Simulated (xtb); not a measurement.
xtb input (GFN1-xTB):

```bash
xtb mol.xyz --gfn 1 --sp --chrg 0 --uhf 5
```
mol.xyz:
```
3

Re     0.00000000     0.00000000     0.00000000
F     -0.00000000    -0.00000000    -1.92957506
F      0.00000000     0.00000000     1.92957506
```

Output:

```
           -------------------------------------------------
          |                Calculation Setup                |
           -------------------------------------------------

           -------------------------------------------------
          |                 G F N 1 - x T B                 |
           -------------------------------------------------

        Reference                      10.1021/acs.jctc.7b00118
      * Hamiltonian:
        H0-scaling (s, p, d)           1.850000    2.250000    2.000000
        zeta-weighting                 0.000000
      * Dispersion:
        s8                             2.400000
        a1                             0.630000
        a2                             5.000000
        s9                             0.000000
      * Repulsion:
        kExp                           1.500000
        rExp                           1.000000
      * Coulomb:
        alpha                          2.000000
        third order                    atomic
        anisotropic                    false
      * Halogen bond correction:
        rad-scale                      1.300000
        damping                        0.440000

          ...................................................
          :                      SETUP                      :
          :.................................................:
          :  # basis functions                  18          :
          :  # atomic orbitals                  17          :
          :  # shells                            7          :
          :  # electrons                        21          :
          :  # halogen bonds                     0          :
          :  max. iterations                   250          :
          :  Hamiltonian                  GFN1-xTB          :
          :  restarted?                      false          :
          :  GBSA solvation                  false          :
          :  PC potential                    false          :
          :  electronic temp.          300.0000000     K    :
          :  accuracy                    1.0000000          :
          :  -> integral cutoff          0.2500000E+02      :
          :  -> integral neglect         0.1000000E-07      :
          :  -> SCF convergence          0.1000000E-05 Eh   :
          :  -> wf. convergence          0.2000000E-04 e    :
          :  Broyden damping             0.4000000          :
          :  net charge                          0          :
          :  unpaired electrons                  5          :
          ...................................................

 iter      E             dE          RMSdq      gap      omega  full diag
   1    -12.4637185 -0.124637E+02  0.896E+00    4.31       0.0  T
   2    -12.4642584 -0.539916E-03  0.546E+00    4.33       1.0  T
   3    -12.4613643  0.289412E-02  0.895E-01    4.24       1.0  T
   4    -12.4646614 -0.329707E-02  0.571E-02    4.29       1.0  T
   5    -12.4646699 -0.849039E-05  0.163E-02    4.29       3.5  T
   6    -12.4646700 -0.115406E-06  0.409E-03    4.29      14.1  T
   7    -12.4646700 -0.547427E-07  0.719E-06    4.29    8030.7  T
   8    -12.4646700  0.106937E-11  0.205E-05    4.29    2813.8  T

   *** convergence criteria satisfied after 8 iterations ***

         #    Occupation            Energy/Eh            Energy/eV
      -------------------------------------------------------------
         1        2.0000           -0.8140178             -22.1506
       ...           ...                  ...                  ...
         7        2.0000           -0.5248705             -14.2825
         8        2.0000           -0.5170400             -14.0694
         9        1.0000           -0.4443872             -12.0924
        10        1.0000           -0.4443872             -12.0924
        11        1.0000           -0.4234116             -11.5216
        12        1.0000           -0.4205328             -11.4433
        13        1.0000           -0.4205328             -11.4433 (HOMO)
        14                         -0.2629092              -7.1541 (LUMO)
        15                         -0.2629092              -7.1541
        16                         -0.0532137              -1.4480
        17                         -0.0215613              -0.5867
      -------------------------------------------------------------
                  HL-Gap            0.1576237 Eh            4.2892 eV
             Fermi-level           -0.4112173 Eh          -11.1898 eV

 SCC (total)                   0 d,  0 h,  0 min,  0.002 sec
 SCC setup                      ...        0 min,  0.000 sec (  2.868%)
 Dispersion                     ...        0 min,  0.000 sec (  1.317%)
 classical contributions        ...        0 min,  0.000 sec (  0.788%)
 integral evaluation            ...        0 min,  0.001 sec ( 29.446%)
 iterations                     ...        0 min,  0.001 sec ( 33.514%)
 molecular gradient             ...        0 min,  0.001 sec ( 27.556%)
 printout                       ...        0 min,  0.000 sec (  4.215%)

         :::::::::::::::::::::::::::::::::::::::::::::::::::::
         ::                     SUMMARY                     ::
         :::::::::::::::::::::::::::::::::::::::::::::::::::::
         :: total energy             -12.462748596244 Eh    ::
         :: gradient norm              0.019517763318 Eh/a0 ::
         :: HOMO-LUMO gap              4.289157952472 eV    ::
         ::.................................................::
         :: SCC energy               -12.464670047841 Eh    ::
         :: -> electrostatic           0.098059300271 Eh    ::
         :: repulsion energy           0.002293828577 Eh    ::
         :: dispersion energy         -0.000372376979 Eh    ::
         :: halogen bond corr.         0.000000000000 Eh    ::
         :: add. restraining           0.000000000000 Eh    ::
         :: total charge               0.000000000000 e     ::
         :::::::::::::::::::::::::::::::::::::::::::::::::::::

           -------------------------------------------------
          |                Property Printout                |
           -------------------------------------------------

    * Orbital Energies and Occupations

         #    Occupation            Energy/Eh            Energy/eV
      -------------------------------------------------------------
         1        2.0000           -0.8140178             -22.1506
         2        2.0000           -0.8100400             -22.0423
         3        2.0000           -0.5477707             -14.9056
         4        2.0000           -0.5264163             -14.3245
         5        2.0000           -0.5264163             -14.3245
         6        2.0000           -0.5248705             -14.2825
         7        2.0000           -0.5248705             -14.2825
         8        2.0000           -0.5170400             -14.0694
         9        1.0000           -0.4443872             -12.0924
        10        1.0000           -0.4443872             -12.0924
        11        1.0000           -0.4234116             -11.5216
        12        1.0000           -0.4205328             -11.4433
        13        1.0000           -0.4205328             -11.4433 (HOMO)
        14                         -0.2629092              -7.1541 (LUMO)
        15                         -0.2629092              -7.1541
        16                         -0.0532137              -1.4480
        17                         -0.0215613              -0.5867
      -------------------------------------------------------------
                  HL-Gap            0.1576237 Eh            4.2892 eV
             Fermi-level           -0.4112173 Eh          -11.1898 eV

  Mulliken/CM5 charges         n(s)   n(p)   n(d)
Note: The following floating-point exceptions are signalling: IEEE_DENORMAL
normal termination of xtb
     1Re    0.78661  0.94011   0.611  0.437  5.165
     2F    -0.39331 -0.47005   1.816  5.578  0.000
     3F    -0.39331 -0.47005   1.816  5.578  0.000

Wiberg/Mayer (AO) data.
largest (>0.10) Wiberg bond orders for each atom

 ---------------------------------------------------------------------------
     #   Z sym  total        # sym  WBO       # sym  WBO       # sym  WBO
 ---------------------------------------------------------------------------
     1  75 Re   2.042 --     2 F    1.021     3 F    1.021
     2   9 F    1.080 --     1 Re   1.021
     3   9 F    1.080 --     1 Re   1.021
 ---------------------------------------------------------------------------

Topologies differ in total number of bonds
Writing topology from bond orders to xtbtopo.mol

 dipole moment from electron density (au)
     X       Y       Z
  -0.0000  -0.0000   0.0000  total (Debye):    0.000

           -------------------------------------------------
          | TOTAL ENERGY              -12.462748596244 Eh   |
          | GRADIENT NORM               0.019517763318 Eh/α |
          | HOMO-LUMO GAP               4.289157952472 eV   |
           -------------------------------------------------

------------------------------------------------------------------------
------------------------------------------------------------------------
 total:
 SCF:
```
